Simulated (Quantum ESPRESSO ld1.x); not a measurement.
The run below uses ld1.x (Quantum ESPRESSO 7.5).

```
 &input
    zed=91.0,
    iswitch=1,
    rel=1,
    dft='SLA-VWN',
    config='[Ne] 3s2 3p1 4s0 3d0',
    verbosity='high',
    prefix='ld1',
    max_out_wfc=37,
    file_charge='ld1.rho',
 /
```

Standard output:

```
     Program LD1 v.7.5 starts

     --------------------------- All-electron run ----------------------------

     scalar relativistic calculation

     atomic number is 91.00
     dft =SLA-VWN   lsd =0 sic =0 latt =0  beta=0.20 tr2=1.0E-14
     Exchange-correlation= SLA-VWN
                           (   1   2   0   0   0   0   0)
     mesh =2141 r(mesh) = 100.39782 a.u. xmin = -8.00 dx = 0.00800
     1 Ry =  13.60569312 eV, c = 137.03599908

     n l     nl                  e(Ry)          e(Ha)          e(eV)
     1 0     1S 1( 2.00)   -8858.128968975   -4429.064484488-120520.9843958
     2 0     2S 1( 2.00)   -2075.098654515   -1037.549327258 -28233.1554933
     2 1     2P 1( 6.00)   -1820.553106425    -910.276553212 -24769.8868801
     3 0     3S 1( 2.00)    -843.384229666    -421.692114833 -11474.8270136
     3 1     3P 1( 1.00)    -769.864322993    -384.932161497 -10474.5377250
     4 0     4S 1( 0.00)    -449.990668289    -224.995334144  -6122.4349409
     3 2     3D 1( 0.00)    -720.691009991    -360.345504995  -9805.5007184

     final scf error:  8.7E-15 reached in  12 iterations

     Etot =  -37790.591545 Ry,  -18895.295773 Ha, -514167.191499 eV

     Ekin =   46609.974399 Ry,   23304.987199 Ha,  634161.008137 eV
     Encl =  -86698.567726 Ry,  -43349.283863 Ha,-1179594.106682 eV
     Eh   =    2665.774225 Ry,    1332.887113 Ha,   36269.706044 eV
     Exc  =    -367.772443 Ry,    -183.886222 Ha,   -5003.798999 eV

     normalization and overlap integrals

     s(1S/1S) =  1.000000  <r> =   0.0139  <r2> =    0.0003  r(max) =   0.0083
     s(1S/2S) = -0.053232
     s(1S/3S) = -0.024970
     s(1S/4S) = -0.015220
     s(2S/2S) =  1.000000  <r> =   0.0576  <r2> =    0.0039  r(max) =   0.0487
     s(2S/3S) = -0.016559
     s(2S/4S) = -0.009437
     s(2P/2P) =  1.000000  <r> =   0.0533  <r2> =    0.0035  r(max) =   0.0415
     s(2P/3P) = -0.012650
     s(3S/3S) =  1.000000  <r> =   0.1397  <r2> =    0.0223  r(max) =   0.1323
     s(3S/4S) = -0.007598
     s(3P/3P) =  1.000000  <r> =   0.1405  <r2> =    0.0228  r(max) =   0.1333
     s(4S/4S) =  1.000000  <r> =   0.2604  <r2> =    0.0765  r(max) =   0.2632
     s(3D/3D) =  1.000000  <r> =   0.1248  <r2> =    0.0179  r(max) =   0.1057

     ------------------------ End of All-electron run ------------------------
```

Run on one thread of a shared host, so times are rough (Intel(R) Xeon(R) Processor @ 2.60GHz): 0.29 s of CPU time, 1.4 s wall, 12 iterations on 2141 mesh points.
